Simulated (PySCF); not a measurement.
Computed with delta-SCF UKS SCAN, pcX-2 on the ionised atom, pcseg-1 elsewhere, spin-free X2C in PySCF. Geometries: GFN2-xTB; isolated species, one conformer each. Values against the vacuum level.

(1) Order these sites by rising C 1s binding energy.
A. C1 in `[CH3:1][C:2]1=[CH:3][CH2:4]1`
B. C1 in `[CH:1]#[C:2][CH2:3][CH3:4]`
C. C6 in `[CH3:1][S:2][c:3]1[n:4][n:5][cH:6][o:7]1`
D. C3 in `[CH:1]1=[CH:2][CH2:3][CH2:4]1`
E. C1 in `[CH3:1][O:2][c:3]1[cH:4][s:5][n:6][n:7]1`

(2) Rank by computed N 1s binding energy, lowest first.
A. N4 in `[CH3:1][S:2][c:3]1[n:4][n:5][cH:6][o:7]1`
B. N6 in `[CH3:1][O:2][c:3]1[cH:4][s:5][n:6][n:7]1`
C. N2 in `[NH2:1][NH:2][SiH3:3]`

Results:

(1) B (290.02 eV), D (290.62 eV), A (291.16 eV), E (292.58 eV), C (292.97 eV).

From the lowest up, the atoms are bonded to: C (triple bond) and H (290.02); 2 C and 2 H (290.62); C and 3 H (291.16); O and 3 H (292.58); O (aromatic in the SMILES), N (aromatic in the SMILES) and H (292.97).

(2) C (405.07 eV), A (405.36 eV), B (405.97 eV).

The highest is bonded to N (aromatic in the SMILES) and S (aromatic in the SMILES), the lowest to N, H and Si; the range is 0.90 eV.

Run times: 6 timed runs behind this (inputs of 9 to 11 atoms) took 8.2 s to 2.1 min of wall time each (median 13 s), on one thread of Arm Neoverse V1 (where recorded). Some hosts were shared with other jobs, which can slow a run.
